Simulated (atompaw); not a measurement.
# Scattering properties, PAW (atompaw) potential for Cf

* Element: californium
* Generator: atompaw 4.2.0.5
* Type: PAW
* Functional: PBE
* Relativity: scalar-relativistic
* Frozen core: [Xe] 4f14 5d10 5f9
* Valence charge: 11
* Reference configuration: 6s2 6p6 6d0 7s0 7p0 (charge +3)
* Partial waves: 6s (bound): rc 1.80 bohr; 7s (bound, empty): rc 1.90 bohr; 6p (bound): rc 1.85 bohr; 7p (bound, empty): rc 3.00 bohr; 6d (bound, empty): rc 3.00 bohr; 6d channel at 1.95 Ry: rc 3.00 bohr
* Local potential: ultrasoft scheme with l = 3 at 0 Ry, radius 2.40 bohr
* Core correction: smooth core density matched at 3.00 bohr
* Augmentation charge: besselshape compensation charge, radius 2.65 bohr; PAW radius 3.00 bohr; waves and projectors: custom polynom vanderbiltortho

The phase is arctan(r·u′/u) with u = r·R(r), unwrapped; energies in Ry, scanned from -8 to 5 Ry. A pole is an energy at which the radial function vanishes at the test radius. The pseudo phase is shifted by a multiple of π to meet the all-electron one at the reference energy, and phase errors are pseudo minus all-electron; the curves can meet again beyond the range given. Levels narrower than the energy grid can be missing from the lists of poles.

```json
{"channel": "s", "radius (bohr)": "3.01", "reference energy (Ry)": "-1.76", "poles, all-electron": "-6.20, 0.11", "poles, pseudo": "-6.20, 0.11", "unbroken range about the reference energy with phases within 0.05 rad": "below 3.5", "phase error 1 Ry above the reference energy (rad)": "+0.000"}
{"channel": "p", "radius (bohr)": "3.01", "reference energy (Ry)": "-1.24", "poles, all-electron": "-3.66, 1.97", "poles, pseudo": "-3.66, 1.88", "unbroken range about the reference energy with phases within 0.05 rad": "below 4.3", "phase error 1 Ry above the reference energy (rad)": "-0.005"}
{"channel": "d", "radius (bohr)": "3.01", "reference energy (Ry)": "-1.72", "poles, all-electron": "-1.07, 4.65", "poles, pseudo": "-1.06, 4.69", "unbroken range about the reference energy with phases within 0.05 rad": "the whole range", "phase error 1 Ry above the reference energy (rad)": "+0.000"}
```

Phases in the s channel:

```csv
E (Ry),all-electron,pseudo
-8.00,1.427,1.427
-7.52,1.419,1.419
-7.04,1.409,1.409
-6.56,1.388,1.388
-6.08,-1.708,-1.708
-5.60,-1.748,-1.748
-5.12,-1.767,-1.767
-4.64,-1.790,-1.790
-4.16,-1.819,-1.819
-3.68,-1.862,-1.862
-3.20,-1.931,-1.931
-2.72,-2.069,-2.069
-2.24,-2.452,-2.452
-1.76,-3.635,-3.635
-1.28,-4.345,-4.344
-0.80,-4.558,-4.558
-0.32,-4.656,-4.656
0.16,-4.718,-4.718
0.64,-4.765,-4.765
1.12,-4.809,-4.809
1.60,-4.858,-4.858
2.08,-4.922,-4.923
2.56,-5.028,-5.030
3.04,-5.266,-5.274
3.52,-6.071,-6.119
4.00,-7.182,-7.212
4.48,-7.522,-7.536
4.96,-7.651,-7.660
```

The atompaw run behind this took 8.4 s (wall time) on one thread (processor not recorded).
